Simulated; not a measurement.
All-electron atom: Sg in [Rn] 5f14 6d4 7s2. Calculated with a radial shooting solver on a logarithmic mesh with Libxc functionals: Dirac Kohn-Sham, Wu-Cohen GGA, spin-unpolarised, spherical densities, finite nucleus; open shells are shared between the two j in proportion to 2j + 1; Fermi nuclear charge, rms radius 5.97 fm (estimated from 0.836 A^(1/3) + 0.57 fm).

Spin-orbit splittings of the eigenvalues, e(l+1/2) - e(l-1/2), with zeta = 2 splitting/(2l+1) and mean radii in bohr:

shell,occ.,splitting (eV),zeta (eV),<r> j=l-1/2,<r> j=l+1/2
2p,6,7971,5314,0.03523,0.04757
3p,6,1903,1268,0.1093,0.1313
3d,10,346.9,138.8,0.1122,0.1184
4p,6,529.8,353.2,0.2488,0.2898
4d,10,90.30,36.12,0.2821,0.2934
4f,14,25.91,7.403,0.2738,0.2791
5p,6,144.6,96.38,0.5179,0.6018
5d,10,21.00,8.402,0.6469,0.6740
5f,14,3.700,1.057,0.8533,0.8776
6p,6,25.05,16.70,1.183,1.447
6d,4,1.379,0.5518,2.230,2.461

Run time: the calculation behind this took 0.29 s of wall time on one thread of Arm Neoverse N1. The host was shared, so the time is rough.
